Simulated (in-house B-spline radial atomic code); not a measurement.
Successive ionisation energies of polonium; each step leads to the configuration of the next row (after the last: [Xe] 4f14 5d2). Dirac energy differences include first-order Breit, QED and recoil terms. NIST's values go from ground level to ground level; the uncertainty of those that are theory runs from under 0.1 % in few-electron ions to several per cent in heavy many-electron ones. Computed with a radial B-spline atomic code at the basis-set limit: Dirac-Hartree-Fock, average of the configuration, finite nuclei.

```csv
ion,configuration,ionisation energy (eV),tabulated value (eV),tabulated kind,computed minus tabulated (eV),highest orbital,largest mean radius (bohr)
Po8+,[Xe] 4f14 5d8,147.86,146.1,tabulated theory,1.76,5d5/2,1.097
Po9+,[Xe] 4f14 5d7,168.08,166,tabulated theory,2.08,5d5/2,1.0767
Po10+,[Xe] 4f14 5d6,?,?,tabulated theory,?,?,?
Po11+,[Xe] 4f14 5d5,?,?,tabulated theory,?,?,?
Po12+,[Xe] 4f14 5d4,232.01,235,tabulated theory,-2.99,5d5/2,1.0237
Po13+,[Xe] 4f14 5d3,254.35,257,tabulated theory,-2.65,5d5/2,1.0081
```

(1) Fill in the row of Po10+.

(2) Fill in the row of Po11+.

Where a p, d or f electron is removed, the computed value is a mean over both j, so part of the spin-orbit splitting enters the gap to the tabulated one, beside averaging over terms, missing correlation and the tabulated value's own uncertainty.

Results:

(1) ionisation energy (eV): 188.86; tabulated value (eV): 186; computed minus tabulated (eV): 2.86; highest orbital: 5d5/2; largest mean radius (bohr): 1.0579.

(2) ionisation energy (eV): 210.18; tabulated value (eV): 209; computed minus tabulated (eV): 1.18; highest orbital: 5d5/2; largest mean radius (bohr): 1.0403.

Time and hardware: 7 timed runs behind this needed 1 to 2.3 s of wall time each (median 1.3 s), on one thread (processor not recorded).
